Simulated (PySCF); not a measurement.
HO, charge +1, triplet, geometry from GFN2-xTB (a state made from the parent by changing its charge; the spin is typed, not shown lowest). Base run: HF/cc-pVDZ (PySCF).

Here is a job for PySCF.
```python
from pyscf import gto, scf

mol = gto.Mole()
mol.atom = '''
    O    -0.000000   -0.000000   -0.116636
    H     0.000000    0.000000    0.933091
'''
mol.basis = 'cc-pvdz'
mol.charge = 1
mol.spin = 2
mol.verbose = 3
mol.build()

mf = scf.UHF(mol)
mf.kernel()
mf.analyze()
```

Variants of this job, named by their change:

```tsv
change	basis functions	E (Eh)	HOMO (eV)
base	19	-74.98260	-30.00
basis = x2c-TZVPall; relativity = spin-free X2C	37	-75.05786	-29.97
basis = cc-pVDZ-DK; relativity = none	19	-74.97823	-29.99
basis = x2c-TZVPall; relativity = none	37	-75.00197	-29.98
basis = cc-pVTZ-DK; relativity = spin-free X2C; nucleus = Gaussian (with mol.nucmod = 'G')	44	-75.05512	-29.99
basis = cc-pVTZ-DK; relativity = spin-free X2C	44	-75.05513	-29.99
basis = cc-pVTZ-DK; relativity = none	44	-74.99845	-29.99
basis = cc-pVDZ-DK; relativity = spin-free X2C	19	-75.03469	-29.99
basis = x2c-TZVPall; relativity = spin-free X2C; nucleus = Gaussian (with mol.nucmod = 'G')	37	-75.05784	-29.97
basis = cc-pVDZ-DK; relativity = spin-free X2C; nucleus = Gaussian (with mol.nucmod = 'G')	19	-75.03468	-29.99
```

Total energies compare only within one method and basis.

Open shells are given as the SCF converged; they aren't shown to be the lowest states, and a large step between rows can be another state.

Basis sets contracted for a relativistic Hamiltonian are a mismatch without it, so the rows without relativity aren't non-relativistic limits. No row has spin-orbit coupling; sets with core potentials leave out the core electrons.
